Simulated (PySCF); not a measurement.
Molfile (atoms numbered from 1):
```
C2H10AsOPSi
     RDKit          3D

 16 15  0  0  0  0  0  0  0  0999 V2000
    2.7595    0.0793   -0.4341 C   0  0  0  0  0  0  0  0  0  0  0  0
    1.4696   -0.5066    0.0874 C   0  0  0  0  0  0  0  0  0  0  0  0
    0.4639    0.4785    0.0527 O   0  0  0  0  0  0  0  0  0  0  0  0
   -1.1538    0.2179    0.3526 Si  0  0  2  0  0  4  0  0  0  0  0  0
   -1.8318   -1.6438   -0.7640 P   0  0  0  0  0  0  0  0  0  0  0  0
   -2.2504    2.0730   -0.6099 As  0  0  0  0  0  3  0  0  0  0  0  0
    2.6299    0.4264   -1.4699 H   0  0  0  0  0  0  0  0  0  0  0  0
    3.5653   -0.6697   -0.4130 H   0  0  0  0  0  0  0  0  0  0  0  0
    3.0647    0.9402    0.1791 H   0  0  0  0  0  0  0  0  0  0  0  0
    1.6073   -0.8769    1.1219 H   0  0  0  0  0  0  0  0  0  0  0  0
    1.1724   -1.3775   -0.5303 H   0  0  0  0  0  0  0  0  0  0  0  0
   -1.3885    0.0904    1.8273 H   0  0  0  0  0  0  0  0  0  0  0  0
   -3.1972   -1.4300   -0.3953 H   0  0  0  0  0  0  0  0  0  0  0  0
   -1.5898   -2.5267    0.3347 H   0  0  0  0  0  0  0  0  0  0  0  0
   -3.5439    1.7384    0.1311 H   0  0  0  0  0  0  0  0  0  0  0  0
   -1.7822    2.9926    0.5139 H   0  0  0  0  0  0  0  0  0  0  0  0
  1  2  1  0
  2  3  1  0
  3  4  1  0
  4  5  1  0
  4  6  1  0
  1  7  1  0
  1  8  1  0
  1  9  1  0
  2 10  1  0
  2 11  1  0
  4 12  1  1
  5 13  1  0
  5 14  1  0
  6 15  1  0
  6 16  1  0
M  END
```

Geometry: PBE0-D3(BJ)/def2-SVP; GIAO absolute shieldings from PySCF 2.14.0 with density-fitted response routines, gas phase, non-relativistic, averaged over equivalent atoms.

At KT3/pcSseg-1 (190 basis functions, 36 s wall time on 1 thread of an Arm Neoverse V1, shared host):
```tsv
atoms	σ (ppm)
C2	117.4
C1	161.6
O3	270.6
Si4	342.5
P5	573.0
As6	1880.7
H12	24.58
H10	27.66
H11	27.68
H15/H16	29.52
H13/H14	29.65
H7/H8/H9	30.05
```

Question: Estimate the result of repeating the calculation with PBE0/pcSseg-1.

Answer: 
```tsv
atoms	σ at PBE0/pcSseg-1	change
C2	120.8	+3.4
C1	164.3	+2.7
O3	286.1	+15.5
Si4	326.9	-15.6
P5	574.3	+1.3
As6	1915.2	+34.5
H12	24.61	+0.03
H10	27.72	+0.06
H11	27.76	+0.08
H15/H16	29.31	-0.21
H13/H14	29.51	-0.14
H7/H8/H9	29.98	-0.07
```

The largest change is at As6 (arsenic bonded to Si, 2 H). Cost: 190 basis functions, 40 s wall time on 1 thread of an Arm Neoverse V1, shared host.

Relativistic effects, spin–orbit coupling among them, are left out; they matter for As and for the light atoms bonded to it.
